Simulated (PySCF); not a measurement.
C₆H₁₁N.
Atom-mapped SMILES: `[NH2:1][C@@H:2]1[CH2:3][C@H:4]2[CH2:5][CH2:6][C@@H:7]12` (hydrogens: H8, H9 on N1; H10 on C2; H11, H12 on C3; H13 on C4; H14, H15 on C5; H16, H17 on C6; H18 on C7)

Theory: TDDFT wB97X-D/def2-SVPD, vertical, gas phase, core orbitals frozen in the response (PySCF 2.14.0, density-fitted response routines). Geometry: GFN2-xTB, one conformer, isolated molecule.

**Question.** What does the calculation give for the low-lying excited states?

**Answer.** 

| state | E (eV) | ν̃ (cm⁻¹) | f | main configurations (H = HOMO, L = LUMO) |
| --- | --- | --- | --- | --- |
| S1 | 6.51 | 52510 | 0.032 | H→L (49%), H→L+1 (37%) |
| S2 | 7.27 | 58680 | 0.0031 | H→L+2 (35%), H→L+1 (24%), H→L (14%) |
| S3 | 7.70 | 62100 | 0.011 | H→L (23%), H→L+4 (21%), H→L+2 (19%) |
| S4 | 7.84 | 63230 | 0.0076 | H→L+3 (55%), H→L+2 (22%) |
| S5 | 8.13 | 65540 | 0.0029 | H→L+4 (29%), H-1→L (27%), H-1→L+1 (16%) |
| S6 | 8.21 | 66220 | 0.0021 | H-1→L (30%), H→L+4 (22%) |
| S7 | 8.35 | 67340 | 0.0048 | H-2→L (76%), H-2→L+1 (12%) |
| S8 | 8.39 | 67680 | 0.017 | H-1→L+1 (35%), H-1→L (13%), H→L+5 (11%) |

Triplets (Tamm–Dancoff): T1 6.32 eV, H→L (45%), H→L+1 (38%); T2 7.17 eV, H→L+2 (32%), H→L+1 (24%), H→L (14%); T3 7.60 eV, H→L (26%), H→L+4 (17%), H→L+2 (12%).

The lowest singlet lies at 6.51 eV (190 nm, vacuum ultraviolet) and is of moderate strength; its leading configuration is HOMO→LUMO (49%). The lowest level is also the most intense of those listed (f = 0.032). Löwdin shares by element: HOMO nitrogen 52%, carbon 25% or more, hydrogen 5% or more (atoms not listed hold the other 17%); LUMO carbon 22% or more, hydrogen 18% or more (atoms not listed hold the other 59%). The oscillator strengths of these states sum to 0.081; summed over the whole spectrum of an exact calculation they would give the number of electrons, 54 (Thomas–Reiche–Kuhn). Weighted by f, the mean energy of these states is 7.44 eV. Orbital energies (eV): HOMO-3 -10.38, HOMO-2 -9.91, HOMO-1 -9.76, HOMO -8.53, LUMO 2.53, LUMO+1 2.76, LUMO+2 2.95. No computed singlet lies in the visible range (380 to 750 nm); the lowest, at 190 nm, stands 3.25 eV above its violet end (3.26 eV). Singlets were solved by full linear response, triplets in the Tamm–Dancoff approximation.

Cost: the TDDFT wB97X-D/def2-SVPD run behind this (18 atoms in its input) took 45 s of wall time on one thread of Arm Neoverse V1, with a peak memory of 0.94 GiB. The host was shared with other jobs.
